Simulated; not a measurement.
Spin states of [BrSi]+, started from a rough xTB geometry. Each multiplicity (1, 3) was relaxed separately, from its own r2SCANh/def2-TZVP geometry; that of the singlet:

```xyz
2

Si     0.0374    -0.0529    -1.0524
Br    -0.0374     0.0529     1.0524
```

Charge 1. Energies are electronic, without zero-point terms. Only these multiplicities were tried. The multiplicity alone is fixed; the spatial state is the one that the search reached.

Q: What spin state does frozen-core CCSD(T)/def2-TZVP (restricted for the singlet, unrestricted otherwise) prefer here?

A: Singlet < triplet. The singlet lies lowest; the triplet follows 81.3 kcal/mol above it.

```csv
state,ΔE (kcal/mol),<S²> of the reference,point group,bonding,Hessian
singlet,0.0,0.00,C∞v,same bonds,minimum
triplet,81.3,2.02,C∞v,same bonds,minimum
```

- singlet: Bonds (Å): Si1–Br2 2.112.
- triplet: Bonds (Å): Si1–Br2 2.159.
